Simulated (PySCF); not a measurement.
Highest harmonic wavenumber (cm⁻¹) of eight silicon and germanium compounds: PBE-D3(BJ) beside ωB97X-D3(BJ), computed with PySCF for isolated molecules in the bases named; differences from unrounded values. The eight are the first of their class met in an unordered collection, after screening for sound electronic states; none was chosen by its value. Each level has its own optimised geometry.

```json
[
 {"molecule": "C2H10O2Si2, SMILES C[C@H](O)[SiH2]O[SiH3]", "basis": "def2-SVP", "ωB97X-D3(BJ)": "3841", "PBE-D3(BJ)": "3634", "difference": "-207"},
 {"molecule": "C2H4FNOSi, SMILES N#C[C@@H](F)[SiH2]O", "basis": "def2-SVP", "ωB97X-D3(BJ)": "3931", "PBE-D3(BJ)": "3759", "difference": "-172"},
 {"molecule": "C3H6OSi, SMILES C=CC(=O)[SiH3]", "basis": "def2-SVP", "ωB97X-D3(BJ)": "3283", "PBE-D3(BJ)": "3183", "difference": "-100"},
 {"molecule": "C₃H₆OSi, SMILES O=C1CC[SiH2]1", "basis": "def2-SVP", "ωB97X-D3(BJ)": "3180", "PBE-D3(BJ)": "3085", "difference": "-95"},
 {"molecule": "C3H7FSi, SMILES FC1C[SiH2]C1", "basis": "def2-SVP", "ωB97X-D3(BJ)": "3189", "PBE-D3(BJ)": "3092", "difference": "-97"},
 {"molecule": "C3H7ClOSi, SMILES C=C(Cl)[Si@@H](C)O", "basis": "def2-SVP", "ωB97X-D3(BJ)": "3940", "PBE-D3(BJ)": "3768", "difference": "-172"},
 {"molecule": "C₂H₁₀O₂Si₂, SMILES [SiH3]O[C@@H]([SiH2]O)C", "basis": "def2-SVP", "ωB97X-D3(BJ)": "3872", "PBE-D3(BJ)": "3663", "difference": "-209"},
 {"molecule": "C4H5NSi, SMILES N#C[C@@H](C#C)[SiH3]", "basis": "def2-SVP", "ωB97X-D3(BJ)": "3484", "PBE-D3(BJ)": "3407", "difference": "-77"}
]
```

PBE-D3(BJ) lies below ωB97X-D3(BJ) in 8 and above it in 0 of the eight; the mean signed difference is -141 and the largest -209 cm⁻¹.
